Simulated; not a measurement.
# Relative stability

Two relaxed structures of C$_{2}$H$_{4}$BN, closed shell (PBE0-D4/def2-TZVP; forces vanish, vibrations not checked).

A:

```
8
angstrom
C 0.7448 1.1451 0.6266
B 0.0949 -0.0760 -0.0055
C -0.5570 -1.1651 -0.5503
N -1.0566 -2.2206 -0.9725
H 0.6663 2.0571 0.0301
H 1.7809 0.9910 0.9370
H 0.1705 1.3282 1.5478
H -1.8437 -2.0597 -1.6132
```

B:

C1  (0.333, 1.105, 0.396)
B2  (-0.005, -0.200, 0.092)
C3  (-0.391, -1.625, -0.263)
N4  (-1.130, -1.973, -1.247)
H5  (-0.006, 1.958, -0.183)
H6  (-0.011, -2.436, 0.369)
H7  (0.966, 1.349, 1.244)
H8  (-1.443, -1.164, -1.787)
(Å)

Program: an electronic-structure code. Basis: def2-TZVPP. Cores are frozen in the correlated methods. B3LYP uses VWN-RPA correlation.

(1) Which structure is lower at CCSD(T), and by how much? (An estimate is asked for; the value comes from the calculation.)

The T1 diagnostic stays at or below 0.016. The restricted Hartree–Fock reference is unstable towards an unrestricted one at one or more of these structures.

Results:

(1) Computed: B, by 35.0 kJ/mol (electronic energy, against the other). By their contacts, A is C₂H₄BN ([CH3][B][C][NH]) and B is C₂H₄BN ([CH2][B][CH][NH]).

All methods give the same order:

| method | E(B) − E(A) (kJ/mol) |
| --- | --- |
| PBE-D4 | -31.7 |
| r2SCAN-D4 | -34.0 |
| PBE0-D4 | -30.9 |
| B3LYP-D4 | -33.4 |
| wB97M-V | -30.8 |
| HF | -38.0 |
| MP2 | -35.6 |
| CCSD | -34.9 |
| CCSD(T) | -35.0 |

Labels in which every atom is bracketed show which atoms are joined, not bond orders.

For scale, one of the runs: CCSD(T)/def2-TZVPP, 180 basis functions, launched by `dft run in.yaml --threads 2 --pin off --events-out ev --progress --plain --max-ram 4352MiB`. Hardware: 2 CPU threads of an Intel Xeon Platinum 8488C, shared host. Wall time 25 s; peak host memory 1.8 GiB.
